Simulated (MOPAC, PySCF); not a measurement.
Dissociation curve of LiCl, singlet.

- UKS-BLYP = unrestricted BLYP/aug-cc-pVDZ (PySCF)
- AM1, restricted, heats of formation (MOPAC)
- RHF/STO-3G = PySCF 2.14.0 with restricted Hartree-Fock/STO-3G

Energies are in kJ/mol, each relative to the lowest point of its own curve near equilibrium.

```csv
R / Å,UKS-BLYP,AM1,RHF/STO-3G
1.49,302.9,203.4,268.6
1.60,164.8,115.9,124.6
1.71,80.6,57.3,46.3
1.83,29.4,19.3,7.9
1.88,16.9,10.0,1.6
1.96,4.8,1.6,0.0
2.01,1.2,0.0,3.1
2.07,0.0,1.1,10.1
2.15,2.5,6.9,23.5
2.23,8.6,16.8,40.5
2.32,18.4,31.6,62.4
2.51,45.3,71.0,114.4
2.73,80.4,122.4,178.1
3.02,126.2,188.1,261.1
3.33,170.2,248.3,343.4
3.65,208.7,297.5,417.7
4.06,247.9,344.3,494.4
4.46,275.2,377.4,550.2
4.95,296.7,407.5,598.4
5.49,311.9,432.7,634.0
6.03,321.8,453.0,658.0
6.98,332.8,481.1,684.5
7.99,339.6,503.7,702.1
```

At the longest distance, 7.99 Å, RHF/STO-3G lies highest above its minimum (702.1 kJ/mol) and UKS-BLYP lowest (339.6 kJ/mol).

The unrestricted determinant behind UKS-BLYP is spin-contaminated at 4.46 to 7.99 Å (<S²> up to 0.5, against 0.00 for a pure singlet). At the longest distance UKS-BLYP leaves fractional charges on the fragments, a sign of delocalisation error or of the restricted form. The restricted form behind AM1, RHF/STO-3G keeps the bonding electrons paired and can't separate into open-shell fragments.
